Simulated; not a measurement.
Species: Ac77+. Configuration: [Ne] 3s2. All-electron calculation, scalar-relativistic Kohn-Sham, exchange-only LDA, spin-polarised, spherical densities, point nucleus. Program: a radial shooting solver on a logarithmic mesh with Libxc functionals. Some entries of the table are withheld. Estimate them.

| orbital | occ. | eigenvalue (eV) | r(max) (bohr) |
|---|---|---|---|
| 1s | 2 | -114531.2 | 0.008607 |
| 2s | 2 | -26870.53 | (1) |
| 2p | 6 | (2) | 0.04263 |
| 3s | 2 | (3) | (4) |
| 3p | 0 | -10093.35 | (5) |
| 4s | 0 | -5894.348 | 0.2702 |

Answer. 
(1) 2s r(max) (bohr): 0.05046
(2) 2p eigenvalue (eV): -23742.88
(3) 3s eigenvalue (eV): -10999.38
(4) 3s r(max) (bohr): 0.1365
(5) 3p r(max) (bohr): 0.1363

Time and hardware: the calculation behind this took 0.12 s on one thread (processor not recorded).
